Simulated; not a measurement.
Calculated with an electronic-structure code (gas phase, PBE0-D4/def2-TZVP geometries, no zero-point term in ΔE). CCSD(T)/CBS is the MP2 limit (def2-TZVPP, def2-QZVPP) plus CCSD(T) − MP2 in def2-TZVPP, frozen cores. DFT in def2-TZVPP. B3LYP here is the variant with VWN-RPA as its local correlation; programs differ in this. One conformer a species, not always the lowest.

Reaction (redistribution): `CO[Si](C)(O)Cl` + `BCBO` → `CO[SiH](O)Cl` + `CBCBO`

`CO[Si](C)(O)Cl`:

Z-matrix (Å, degrees):
```
C
O 1 1.409
H 1 1.095 2 111.3
H 1 1.091 2 108.1 3 -119.0
H 1 1.094 2 111.3 3 121.5
Si 2 1.628 1 126.5 3 -67.0
O 6 1.626 2 108.0 1 -169.2
C 6 1.842 2 114.3 1 70.2
Cl 6 2.070 2 107.0 1 -50.5
H 7 0.959 6 117.9 2 52.9
H 8 1.092 6 110.5 2 -179.3
H 8 1.092 6 110.1 2 60.8
H 8 1.092 6 110.8 2 -59.4
```

`BCBO`:

Cartesian coordinates in Å:
```
B 1.271 -0.178 0.765
C 0.362 -0.372 -0.468
B -0.823 0.664 -0.350
O -2.093 0.297 -0.069
H 1.272 -0.968 1.666
H 1.956 0.799 0.862
H -0.004 -1.394 -0.598
H 0.904 -0.037 -1.363
H -0.642 1.839 -0.499
H -2.203 -0.650 0.053
```

`CO[SiH](O)Cl`:

```xyz
10

C     0.402   -1.565    0.298
O     0.094   -0.239    0.672
Si   -0.517    0.918   -0.287
O    -0.498    2.332    0.506
Cl    0.628    1.002   -1.997
H     1.104   -1.585   -0.540
H     0.861   -2.058    1.156
H    -0.500   -2.117    0.019
H    -1.908    0.668   -0.694
H     0.333    2.644    0.867
```

`CBCBO`:

```xyz
13

C    -0.267    1.772   -0.720
B    -0.722    0.627    0.235
C     0.260   -0.379    0.900
B     0.077   -1.772    0.192
O     0.995   -2.295   -0.655
H     0.780    1.735   -1.029
H    -0.417    2.719   -0.180
H    -0.906    1.852   -1.605
H    -1.897    0.508    0.461
H    -0.066   -0.550    1.934
H     1.302   -0.043    0.878
H    -0.907   -2.436    0.357
H     1.770   -1.737   -0.767
```

| level | ΔE (kcal/mol) | difference from CCSD(T)/CBS |
| --- | --- | --- |
| PBE-D4 | 0.3 | -0.6 |
| r2SCAN-D4 | 0.7 | -0.2 |
| PBE0-D4 | 0.6 | -0.3 |
| B2PLYP | 0.3 | -0.6 |
| PBE | -0.4 | -1.3 |
| r2SCAN | 0.5 | -0.4 |
| B3LYP | -0.2 | -1.1 |
| MP2/def2-TZVPP | 1.1 | 0.2 |
| CCSD/def2-TZVPP | 0.8 | -0.1 |
| CCSD(T)/def2-TZVPP | 0.9 | 0.0 |
| HF/def2-QZVPP | 0.4 | -0.5 |
| MP2/def2-QZVPP | 1.1 | 0.2 |
| SCS-MP2/def2-QZVPP | 0.9 | 0.0 |
| HF/CBS(def2) | 0.4 | -0.5 |
| MP2/CBS(def2) | 1.1 | 0.2 |
| CCSD/CBS(def2) | 0.8 | -0.1 |
| CCSD(T)/CBS | 0.9 | 0 |

Largest T1 diagnostic among the species: 0.013.

The D4 term adds +1.1 kcal/mol with B3LYP and +0.6 kcal/mol with PBE0; it sums over pairs of atoms, weighted by their polarisabilities, and B3LYP, whose exchange is more repulsive, gets the larger term.

CCSD(T)/CBS has its own doubt, a few kJ/mol and more with outer-core shells, so smaller differences from it don't rank the levels.

Wall times of runs on species here (10 to 13 atoms): PBE-D4/def2-TZVPP single point (4 runs), 2.2 to 4.6 s each on 2 to 4 threads, plus one NVIDIA H100 GPU for one of the runs; PBE0-D4/def2-TZVPP single point (4 runs), 2.3 to 4.4 s each on 2 to 4 threads, plus one NVIDIA H100 GPU for one of the runs; r2SCAN-D4/def2-TZVPP single point (4 runs), 4.3 to 6 s each on 2 to 4 threads, plus one NVIDIA H100 GPU for one of the runs; CCSD(T)/def2-TZVPP single point (4 runs), 3.9 s to 3 min each on 2 to 4 threads, plus one NVIDIA H100 GPU for 2 of the runs; PBE0-D4/def2-TZVP relaxation (4 runs), 30 to 49 s each on 2 to 4 threads, plus one NVIDIA H100 GPU for 2 of the runs; PBE0-D4/def2-TZVP vibrational analysis, 99 s on 2 threads. They ran on various AMD EPYC and Arm Neoverse processors. The hosts and some GPUs were shared, so the times are rough. The program was a development build.
